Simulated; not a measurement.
Reaction (ligand exchange at the Si–C bond): `NC[SiH3]` + `NCF` → `FCN[SiH3]` + CH₃NH₂

Calculated with an electronic-structure code (gas phase, PBE0-D4/def2-TZVP geometries, no zero-point term in ΔE). CCSD(T)/CBS adds triple-zeta CCSD(T) − MP2 to the extrapolated MP2 energy (def2 sets, frozen cores). Functionals use def2-TZVPP. Each species was taken in one conformer, which may not be the lowest.

`NC[SiH3]`:

```xyz
10

N    -1.462   -0.292   -0.260
C    -0.164   -0.613    0.322
Si    1.132    0.620   -0.267
H    -1.780    0.618    0.047
H    -2.167   -0.963    0.020
H     0.148   -1.600   -0.035
H    -0.147   -0.664    1.423
H     0.677    2.004    0.049
H     1.342    0.514   -1.733
H     2.423    0.377    0.434
```

`NCF`:

Z-matrix (Å, degrees):
```
C
F 1 1.406
N 1 1.402 2 113.7
H 1 1.092 2 106.1 3 121.3
H 1 1.092 2 106.1 3 -121.3
H 3 1.010 1 112.8 2 62.5
H 3 1.010 1 112.8 2 -62.5
```

`FCN[SiH3]`:

Z-matrix (Å, degrees):
```
C
N 1 1.404
F 1 1.402 2 112.9
H 1 1.093 2 110.2 3 118.4
H 1 1.093 2 111.3 3 -118.9
Si 2 1.733 1 123.3 3 -76.7
H 2 1.009 1 113.7 3 77.8
H 6 1.488 2 115.0 1 78.5
H 6 1.485 2 107.5 1 -161.0
H 6 1.485 2 106.5 1 -41.8
```

CH₃NH₂:

Cartesian coordinates in Å:
```
C -0.346 -0.420 0.164
N 0.774 0.443 -0.174
H -1.342 0.015 -0.001
H -0.277 -0.707 1.215
H -0.284 -1.340 -0.422
H 0.741 1.297 0.366
H 0.735 0.712 -1.149
```

Q: Is it downhill or uphill in electronic energy at CCSD(T)/CBS, and by how much? (Estimate.)

A: the program gave: Downhill: ΔE = -12.9 kcal/mol.

Q: What do these levels give: B97M-V, ωB97M-V, revPBE, r2SCAN, MP2/def2-SVP, HF/def2-TZVPP? (An estimate is asked.)

A: The calculation gave: B97M-V -12.8, ωB97M-V -12.4, revPBE -10.7, r2SCAN -12.3, MP2/def2-SVP -12.7, HF/def2-TZVPP -15.0 kcal/mol.

Largest T1 diagnostic among the species: 0.011.

In def2-TZVPP, CCSD(T) changes the Hartree–Fock value by +2.1 kcal/mol (the triples alone add +0.3 kcal/mol) and MP2 changes it by +1.6 kcal/mol. Leaving LDA and LC-ωPBE aside and taking each functional with its dispersion term where it has one, the values, not all of them listed here, spread over 3.1 kcal/mol, from BHLYP-D4 to PBE-D4.

Wall-clock times of runs on species here (7 to 10 atoms): CCSD(T)/def2-SVP single point (4 runs), 0.6 to 3.9 s each; PBE-D4/def2-TZVPP single point (4 runs), 1.1 to 3.1 s each; LC-wPBE/def2-TZVPP single point (3 runs), 1.1 to 3.1 s each; B97M-V/def2-TZVPP single point (4 runs), 3.6 to 12 s each; PBE0-D4/def2-TZVP relaxation (4 runs), 4.4 to 35 s each; PBE0-D4/def2-TZVP vibrational analysis (4 runs), 25 s to 2.4 min each. They ran on 2 threads of Arm Neoverse V1 or Arm Neoverse V2 (where recorded). Some hosts were shared with other jobs. The program was a development build.
